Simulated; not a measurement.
Cr X, configuration [He] 2s1 2p6 3s2 3p4 (not the ground configuration). Method: scalar-relativistic Kohn-Sham, r2SCAN, spin-polarised, spherical densities, finite nucleus; open shells are filled with parallel spins first; meta-GGA in the generalised Kohn-Sham scheme; Fermi nuclear charge, rms radius 3.6452 fm; computed with a radial shooting solver on a logarithmic mesh with Libxc functionals.

X-ray form factor f0, the Fourier transform of the density (f0(0) = 15):

| sin(theta)/lambda (1/angstrom) | f0 (electrons) |
|---|---|
| 0.05 | 14.911 |
| 0.1 | 14.650 |
| 0.15 | 14.232 |
| 0.2 | 13.685 |
| 0.25 | 13.038 |
| 0.3 | 12.326 |
| 0.4 | 10.839 |
| 0.5 | 9.448 |
| 0.6 | 8.282 |
| 0.8 | 6.696 |
| 1 | 5.774 |
| 1.25 | 4.928 |
| 1.5 | 4.133 |
| 2 | 2.771 |

Time and hardware: the calculation behind this needed 0.08 s of wall time on one thread (processor not recorded).
